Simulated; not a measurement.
The numbers below are computed, except where a source is named.
Pu I, 94 electrons, occupied as [Rn] 5f6 7s2. Level of theory: Dirac Kohn-Sham, exchange-only PBE, spin-unpolarised, spherical densities, point nucleus; open shells fill j = l - 1/2 first (a radial shooting solver on a logarithmic mesh with Libxc functionals).

Unscreened Slater integrals over Kohn-Sham orbitals (eV). Large and small components are both included. Empty in this configuration: 7p1/2.

F0(5f5/2,5f5/2): 17.573
F2(5f5/2,5f5/2): 8.3869
F4(5f5/2,5f5/2): 5.3769
F0(5f5/2,7s1/2): 7.3509
G3(5f5/2,7s1/2): 0.50736
F0(5f5/2,6p3/2): 14.499
F2(5f5/2,6p3/2): 6.3912
G2(5f5/2,6p3/2): 4.4555
G4(5f5/2,6p3/2): 3.2122
F0(5f5/2,6p1/2): 16.061
G2(5f5/2,6p1/2): 5.8380
F0(5f5/2,7p1/2): 5.1816
G2(5f5/2,7p1/2): 0.21847
F0(7s1/2,7s1/2): 5.7798
F0(7s1/2,6p3/2): 7.1989
G1(7s1/2,6p3/2): 0.79111
F0(7s1/2,6p1/2): 7.3077
G1(7s1/2,6p1/2): 0.42103
F0(7s1/2,7p1/2): 4.5787
G1(7s1/2,7p1/2): 2.6201
F0(6p3/2,6p3/2): 13.139
F2(6p3/2,6p3/2): 7.1340
F0(6p3/2,6p1/2): 14.071
G2(6p3/2,6p1/2): 7.1531
F0(6p3/2,7p1/2): 5.1217
G2(6p3/2,7p1/2): 0.20751
F0(6p1/2,6p1/2): 15.319
F0(6p1/2,7p1/2): 5.1630
G0(6p1/2,7p1/2): 0.12089
F0(7p1/2,7p1/2): 3.9295

The calculation behind this took 0.29 s of wall time on one thread (processor not recorded).
